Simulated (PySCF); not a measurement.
Two species compared at the same levels of theory.

First species: C₅H₅NOS₂.
SMILES with atom numbers: `[N:1]#[C:2][CH2:3][S:4][S:5]/[CH:6]=[CH:7]\[CH:8]=[O:9]` (hydrogens: H10, H11 on C3; H12 on C6; H13 on C7; H14 on C8)

Second species: C8H13P.
SMILES with atom numbers: `[CH2:1]=[CH:2][P:3]=[C:4]=[C:5]([CH3:6])[CH:7]([CH3:8])[CH3:9]` (hydrogens: H10, H11 on C1; H12 on C2; H13, H14, H15 on C6; H16 on C7; H17, H18, H19 on C8; H20, H21, H22 on C9)

Geometry (GFN2-xTB, Å), atoms numbered from 1 in this order:
```
atom  x, y, z in Å
C1     4.041   -1.202    0.850
C2     2.862   -0.732    0.463
P3     1.973    0.547    1.410
C4     0.663    0.727    0.437
C5    -0.423    0.982   -0.234
C6    -0.458    2.042   -1.302
C7    -1.704    0.195   -0.039
C8    -1.837   -0.322    1.390
C9    -1.749   -0.971   -1.031
H10    4.526   -0.845    1.744
H11    4.567   -1.960    0.292
H12    2.382   -1.096   -0.437
H13    0.523    2.493   -1.434
H14   -1.167    2.821   -1.020
H15   -0.782    1.615   -2.251
H16   -2.543    0.867   -0.252
H17   -1.020   -1.001    1.623
H18   -1.806    0.502    2.099
H19   -2.777   -0.855    1.514
H20   -0.926   -1.656   -0.839
H21   -2.685   -1.516   -0.928
H22   -1.671   -0.615   -2.057
```

Levels: PBE0/pcSseg-1 for dipole moment, HOMO energy, LUMO energy and HOMO–LUMO gap; GFN2-xTB for rotational constant A and rotational constant C. Geometries: GFN2-xTB. Each structure is a single optimised conformer of the isolated species, non-relativistic unless stated; the electronic structure was computed with PySCF and density fitting.

Dipoles, sizes and rotational constants follow the conformer. The torsions of the flexible species, by atom-mapped SMILES:
- `[N:1]#[C:2][CH2:3][S:4][S:5]/[CH:6]=[CH:7]\[CH:8]=[O:9]`: C2–C3–S4–S5 -63°, C3–S4–S5–C6 95°, S4–S5–C6–C7 -179°, C6–C7–C8–O9 0°
- `[CH2:1]=[CH:2][P:3]=[C:4]=[C:5]([CH3:6])[CH:7]([CH3:8])[CH3:9]`: C1–C2–P3–C4 178°, C4–C5–C7–C8 31°

Task: Which of the two has the higher rotational constant C, and by how much?

Result: The first: 0.701 GHz against 0.664 GHz, a difference of 0.037 GHz.

Task: Which of the two has the higher HOMO energy, and by how much?

Result: The second: -6.61 eV against -7.26 eV, a difference of 0.65 eV.

Task: Which has the higher LUMO energy?

Result: The second: -1.32 eV against -2.28 eV, a difference of 0.96 eV.

Task: Which has the higher rotational constant A?

Result: The second: 2.127 GHz against 2.077 GHz, a difference of 0.050 GHz.

Task: Which of the two has the higher HOMO–LUMO gap, and by how much?

Result: The second: 5.29 eV against 4.98 eV, a difference of 0.31 eV.

Task: Which has the higher dipole moment?

Result: The second: 1.89 D against 0.71 D, a difference of 1.18 D.

On the first: A dipole of 0.71 D is allowed in C1, and pure rotational transitions are dipole-allowed. The dipole equals about 2.4 × 10⁻³⁰ C·m (1 D = 3.33564 × 10⁻³⁰ C·m).

On the second: The dipole matches unit charges of opposite sign 0.39 Å apart (1 e·Å = 4.8032 D).

Cost: of two timed runs behind this (PBE0/pcSseg-1 NMR shielding; inputs of 14 to 22 atoms), the shorter took 34 s of wall time and the longer 88 s, on one thread of Arm Neoverse V1 or Intel Xeon Platinum 8488C. The hosts were shared with other jobs.
